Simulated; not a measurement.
Results of a calculation; reference values are marked as such.
Cr III, 22 electrons, occupied as [Ar] 3d4.

Level of theory: Dirac Kohn-Sham, PBE, spin-unpolarised, spherical densities, point nucleus; open shells fill j = l - 1/2 first (a radial shooting solver on a logarithmic mesh with Libxc functionals).

Energy parts (hartree):
| part | energy |
|---|---|
| total | -1049.70800 |
| kinetic | 1062.09399 |
| electron-nucleus | -2490.03582 |
| Hartree | 426.35462 |
| exchange-correlation | -48.12078 |

Orbitals (lengths in bohr, moments of r in powers of bohr; r(90%) holds 90 % of the orbital's charge):
orbital,occ.,eigenvalue (hartree),r(90%),small-component weight
1s1/2,2,-216.8601,0.113,7.42e-03
2s1/2,2,-25.29652,0.455,1.33e-03
2p1/2,2,-21.59648,0.424,1.31e-03
2p3/2,4,-21.27871,0.428,1.29e-03
3s1/2,2,-3.49425,1.34,2.82e-04
3p1/2,2,-2.46571,1.46,2.46e-04
3p3/2,4,-2.42778,1.48,2.43e-04
3d3/2,4,-0.84068,2.11,1.50e-04
3d5/2,0,-0.83720,2.11,1.49e-04
4s1/2,0,-0.68463,3.94,4.15e-05
4p1/2,0,-0.49630,4.67,3.11e-05
4p3/2,0,-0.49291,4.70,3.09e-05

The highest occupied level is 3d3/2 at -22.876 eV. The density falls to 0.001 e/bohr^3 at r = 3.14 bohr. Summed over all electrons, <r^2> = 16.79 bohr^2, which gives a Langevin (diamagnetic) susceptibility term of -13.3 x 10^-6 cm^3/mol. For comparison, the ionisation energy in NIST's Atomic Spectra Database is 30.96 eV (measured). In exact Kohn-Sham theory the highest level is minus the ionisation energy, but local and semilocal functionals leave it too shallow, through self-interaction and a potential that decays too fast; potentials with the right tail come closer.

Beside tabulated values, note that spin-unpolarised runs miss the spin-polarisation part of the exchange energy of open shells.

The calculation behind this took 0.13 s (wall time) on one thread (processor not recorded).
